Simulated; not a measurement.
## Nudged elastic band run: C$_{2}$H$_{5}$NSi

Input:

```yaml
crystal:
  periodic: [false, false, false]
  atoms:
    - { symbol: Si, position_ang: [-0.005208, 0.764508, -1.117481] }
    - { symbol: "N", position_ang: [-0.678144, -0.010665, 0.323318] }
    - { symbol: C, position_ang: [0.164726, -0.31113, 1.543847] }
    - { symbol: C, position_ang: [-0.158961, -1.332574, 0.842052] }
    - { symbol: H, position_ang: [1.454552, 0.484755, -1.35189] }
    - { symbol: H, position_ang: [-0.195012, 2.236268, -0.973407] }
    - { symbol: H, position_ang: [-0.781471, 0.286815, -2.297677] }
    - { symbol: H, position_ang: [0.556146, 0.222017, 2.402888] }
    - { symbol: H, position_ang: [-0.268127, -2.386294, 0.611349] }
basis:
  gaussian: { orbitals: def2-SVP }
hamiltonian:
  xc: b3lyp
neb:
  order_check: false
  images: 9
  f_tol: 0.05
  max_iterations: 60
  final_atoms:
    - { symbol: Si, position_ang: [0.06226212, 0.77728789, -1.21734239] }
    - { symbol: "N", position_ang: [-0.11179408, -0.45483009, 0.04483608] }
    - { symbol: C, position_ang: [-0.0002741, -0.75894965, 1.45624301] }
    - { symbol: C, position_ang: [-0.42732581, -1.69320873, 0.30227972] }
    - { symbol: H, position_ang: [1.47256968, 1.24816354, -1.2152675] }
    - { symbol: H, position_ang: [-0.84714742, 1.90757466, -0.89084446] }
    - { symbol: H, position_ang: [-0.30050467, 0.13655605, -2.50658205] }
    - { symbol: H, position_ang: [1.0063965, -0.85817798, 1.88162733] }
    - { symbol: H, position_ang: [-0.76568122, -0.35071568, 2.12804928] }
  initial_path:
    images:
      - { positions_ang: [[-0.005208, 0.764508, -1.117481], [-0.678144, -0.010665, 0.323318], [0.164726, -0.31113, 1.543847], [-0.158961, -1.332574, 0.842052], [1.454552, 0.484755, -1.35189], [-0.195012, 2.236268, -0.973407], [-0.781471, 0.286815, -2.297677], [0.556146, 0.222017, 2.402888], [-0.268127, -2.386294, 0.611349]] }
      - { positions_ang: [[2.15e-05, 0.76543386, -1.11196045], [-0.6744467, -0.04146757, 0.28211859], [0.08231237, -0.3466999, 1.50352596], [-0.20159162, -1.3536384, 0.76718983], [1.4502473, 0.49902829, -1.32572982], [-0.2086542, 2.23960261, -0.93001852], [-0.75649171, 0.32495897, -2.31423556], [0.60354821, 0.12967025, 2.27681352], [-0.20644415, -2.26318811, 0.83529545]] }
      - { positions_ang: [[0.00525099, 0.76635971, -1.10643989], [-0.67074939, -0.07227013, 0.24091918], [-0.00010126, -0.3822698, 1.46320491], [-0.24422224, -1.3747028, 0.69232766], [1.44594259, 0.51330159, -1.29956964], [-0.2222964, 2.24293723, -0.88663005], [-0.73151242, 0.36310294, -2.33079412], [0.65095042, 0.03732349, 2.15073905], [-0.1447613, -2.14008223, 1.0592419]] }
      - { positions_ang: [[0.01048049, 0.76728557, -1.10091934], [-0.66705209, -0.1030727, 0.19971977], [-0.08251488, -0.4178397, 1.42288387], [-0.28685286, -1.3957672, 0.61746548], [1.44163789, 0.52757488, -1.27340946], [-0.2359386, 2.24627184, -0.84324157], [-0.70653313, 0.40124691, -2.34735268], [0.69835263, -0.05502326, 2.02466457], [-0.08307845, -2.01697634, 1.28318836]] }
      - { positions_ang: [[0.01570998, 0.76821143, -1.09539879], [-0.66335479, -0.13387527, 0.15852036], [-0.16492851, -0.45340961, 1.38256283], [-0.32948348, -1.4168316, 0.54260331], [1.43733319, 0.54184817, -1.24724929], [-0.24958079, 2.24960645, -0.79985309], [-0.68155384, 0.43939088, -2.36391124], [0.74575484, -0.14737001, 1.8985901], [-0.0213956, -1.89387045, 1.50713481]] }
      - { positions_ang: [[0.02093948, 0.76913729, -1.08987824], [-0.65965748, -0.16467783, 0.11732095], [-0.24734214, -0.48897951, 1.34224179], [-0.3721141, -1.437896, 0.46774114], [1.43302848, 0.55612147, -1.22108911], [-0.26322299, 2.25294107, -0.75646461], [-0.65657455, 0.47753485, -2.3804698], [0.79315705, -0.23971677, 1.77251562], [0.04028725, -1.77076457, 1.73108126]] }
      - { positions_ang: [[0.02920401, 0.77076741, -1.11537107], [-0.5500848, -0.22270829, 0.10282397], [-0.19792853, -0.54297354, 1.36504203], [-0.38315644, -1.48895855, 0.43464886], [1.44093672, 0.69452988, -1.21992479], [-0.38000788, 2.18386779, -0.78334058], [-0.58536057, 0.40933909, -2.40569225], [0.83580494, -0.36340901, 1.79433796], [-0.12090645, -1.48675479, 1.81047486]] }
      - { positions_ang: [[0.03746853, 0.77239753, -1.1408639], [-0.44051212, -0.28073874, 0.088327], [-0.14851492, -0.59696757, 1.38784227], [-0.39419878, -1.54002109, 0.40155657], [1.44884496, 0.8329383, -1.21876047], [-0.49679277, 2.1147945, -0.81021655], [-0.51414659, 0.34114333, -2.4309147], [0.87845283, -0.48710125, 1.81616031], [-0.28210014, -1.20274501, 1.88986847]] }
      - { positions_ang: [[0.04573306, 0.77402765, -1.16635673], [-0.33093944, -0.33876919, 0.07383003], [-0.09910132, -0.6509616, 1.41064252], [-0.40524112, -1.59108364, 0.36846429], [1.4567532, 0.97134671, -1.21759615], [-0.61357765, 2.04572122, -0.83709252], [-0.44293262, 0.27294757, -2.45613715], [0.92110072, -0.61079349, 1.83798265], [-0.44329383, -0.91873524, 1.96926207]] }
      - { positions_ang: [[0.05399759, 0.77565777, -1.19184956], [-0.22136676, -0.39679964, 0.05933305], [-0.04968771, -0.70495563, 1.43344276], [-0.41628347, -1.64214618, 0.335372], [1.46466144, 1.10975513, -1.21643182], [-0.73036254, 1.97664794, -0.86396849], [-0.37171864, 0.20475181, -2.4813596], [0.96374861, -0.73448573, 1.85980499], [-0.60448752, -0.63472546, 2.04865568]] }
      - { positions_ang: [[0.06226212, 0.77728789, -1.21734239], [-0.11179408, -0.45483009, 0.04483608], [-0.0002741, -0.75894965, 1.45624301], [-0.42732581, -1.69320873, 0.30227972], [1.47256968, 1.24816354, -1.2152675], [-0.84714742, 1.90757466, -0.89084446], [-0.30050467, 0.13655605, -2.50658205], [1.0063965, -0.85817798, 1.88162733], [-0.76568122, -0.35071568, 2.12804928]] }
```

Command:

```bash
$ dft run input.yaml --threads 2 --pin off --max-ram 3072MiB --backend cpu --events-out ev --progress --plain --runs-dir out
```

Output, in part (warnings, iteration lines, the closing report on the highest movable image, with atoms numbered from 0):

```
NEB end point (image 0): max|allowed force component| = 1.489e-2 eV/Å (the criterion of neb.relax_end_points is 1.000e-2)
NEB end point (image 10): max|allowed force component| = 1.081e-2 eV/Å (the criterion of neb.relax_end_points is 1.000e-2)
NEB iter   1: max|band force component| = 3.517e1 eV/Å  barrier→ = 6.6810 eV  barrier← = 7.4791 eV  Δτ_max = 0.2000 Å  (286 SCF iters)
NEB iter   2: max|band force component| = 4.762e0 eV/Å  barrier→ = 3.5680 eV  barrier← = 4.3661 eV  Δτ_max = 0.2000 Å  (284 SCF iters)
NEB iter   3: max|band force component| = 2.287e0 eV/Å  barrier→ = 2.8782 eV  barrier← = 3.6764 eV  Δτ_max = 0.1990 Å  (283 SCF iters)
NEB iter   4: max|band force component| = 2.391e0 eV/Å  barrier→ = 2.5741 eV  barrier← = 3.3722 eV  Δτ_max = 0.1010 Å  (279 SCF iters)
NEB iter   5: max|band force component| = 1.883e0 eV/Å  barrier→ = 2.1449 eV  barrier← = 2.9430 eV  Δτ_max = 0.1024 Å  (265 SCF iters)
NEB iter   6: max|band force component| = 1.247e0 eV/Å  barrier→ = 1.7859 eV  barrier← = 2.5840 eV  Δτ_max = 0.2000 Å  (265 SCF iters)
NEB iter   7: max|band force component| = 4.348e0 eV/Å  barrier→ = 1.8514 eV  barrier← = 2.6496 eV  Δτ_max = 0.0991 Å  (271 SCF iters)
NEB iter   8: max|band force component| = 9.341e-1 eV/Å  barrier→ = 1.7288 eV  barrier← = 2.5269 eV  Δτ_max = 0.1011 Å  (266 SCF iters)
NEB iter   9: max|band force component| = 1.096e0 eV/Å  barrier→ = 1.7770 eV  barrier← = 2.5751 eV  Δτ_max = 0.0519 Å  (256 SCF iters)
NEB iter  10: max|band force component| = 1.237e0 eV/Å  barrier→ = 1.6727 eV  barrier← = 2.4709 eV  CI = image 4  Δτ_max = 0.1016 Å  (260 SCF iters)
NEB iter  11: max|band force component| = 9.054e-1 eV/Å  barrier→ = 1.9845 eV  barrier← = 2.7826 eV  CI = image 4  Δτ_max = 0.0804 Å  (262 SCF iters)
NEB iter  12: max|band force component| = 6.055e-1 eV/Å  barrier→ = 1.9886 eV  barrier← = 2.7868 eV  CI = image 4  Δτ_max = 0.0450 Å  (267 SCF iters)
NEB iter  13: max|band force component| = 2.250e-1 eV/Å  barrier→ = 1.9840 eV  barrier← = 2.7822 eV  CI = image 4  Δτ_max = 0.0480 Å  (260 SCF iters)
NEB iter  14: max|band force component| = 3.774e-1 eV/Å  barrier→ = 1.9817 eV  barrier← = 2.7799 eV  CI = image 4  Δτ_max = 0.0238 Å  (261 SCF iters)
NEB iter  15: max|band force component| = 9.214e-2 eV/Å  barrier→ = 1.9785 eV  barrier← = 2.7766 eV  CI = image 4  Δτ_max = 0.0478 Å  (251 SCF iters)
NEB iter  16: max|band force component| = 1.384e-1 eV/Å  barrier→ = 1.9752 eV  barrier← = 2.7734 eV  CI = image 4  Δτ_max = 0.0238 Å  (259 SCF iters)
NEB iter  17: max|band force component| = 1.175e-1 eV/Å  barrier→ = 1.9741 eV  barrier← = 2.7723 eV  CI = image 4  Δτ_max = 0.0239 Å  (255 SCF iters)
NEB iter  18: max|band force component| = 5.662e-2 eV/Å  barrier→ = 1.9737 eV  barrier← = 2.7719 eV  CI = image 4  Δτ_max = 0.0464 Å  (260 SCF iters)
NEB iter  19: max|band force component| = 9.700e-2 eV/Å  barrier→ = 1.9736 eV  barrier← = 2.7718 eV  CI = image 4  Δτ_max = 0.0233 Å  (260 SCF iters)
NEB iter  20: max|band force component| = 7.079e-2 eV/Å  barrier→ = 1.9736 eV  barrier← = 2.7717 eV  CI = image 4  Δτ_max = 0.0117 Å  (213 SCF iters)
NEB iter  21: max|band force component| = 3.557e-2 eV/Å  barrier→ = 1.9735 eV  barrier← = 2.7717 eV  CI = image 4  Δτ_max = 0.0000 Å  (446 SCF iters)
Total energy: -11512.58525398 eV, -423.0797045731 hartree
Atom 0 at    -0.013241     0.813003    -1.153170 Å, force    -0.005732    -0.005627     0.008089 eV/Å
Atom 1 at    -0.573036    -0.196974     0.168693 Å, force     0.004526     0.016984    -0.005596 eV/Å
Atom 2 at     0.138862    -0.593688     1.310202 Å, force     0.000242    -0.004505    -0.009613 eV/Å
Atom 3 at     0.141626    -1.616958     0.409819 Å, force     0.006830    -0.004648     0.005420 eV/Å
Atom 4 at     1.456019     0.701278    -1.437225 Å, force     0.000619    -0.000994    -0.001572 eV/Å
Atom 5 at    -0.314116     2.226724    -0.787074 Å, force    -0.001316     0.001309    -0.000507 eV/Å
Atom 6 at    -0.779869     0.425845    -2.365724 Å, force     0.000373     0.000405    -0.000946 eV/Å
Atom 7 at     0.573225    -0.151655     2.211782 Å, force    -0.000340     0.000997     0.001760 eV/Å
Atom 8 at    -0.540968    -1.653876     1.625696 Å, force    -0.005202    -0.003921     0.002964 eV/Å
Dipole moment:     0.158069     0.254010     0.494595 e Å
```

The forces met the threshold. Neighbouring images differ by up to 1.9 eV, so the band resolves the path poorly. A vibrational analysis at the climbing image gives one clearly imaginary mode, 1233i cm⁻¹: a first-order saddle point. The orbitals stay closed-shell, which can raise the energy where a bond breaks towards radicals; this wasn't checked here.

Final band (atoms are numbered from 1 in the order of the input):

```tsv
image	path coordinate (Å)	energy (kcal/mol)	C4–H9 (Å)	C3–H9 (Å)
0	0.00	0.0	1.08	2.32
1	0.49	1.8	1.08	2.29
2	0.97	6.9	1.09	2.09
3	1.46	21.6	1.13	1.74
4	1.95	45.5	1.39	1.30
5	2.48	2.7	1.92	1.09
6	3.02	-13.5	2.24	1.09
7	3.55	-17.1	2.29	1.10
8	4.08	-17.6	2.29	1.10
9	4.62	-18.2	2.29	1.10
10	5.15	-18.4	2.29	1.10
```

The run took 4 min on 2 threads of Arm Neoverse V2, with other jobs on the host, peak memory 0.16 GiB.
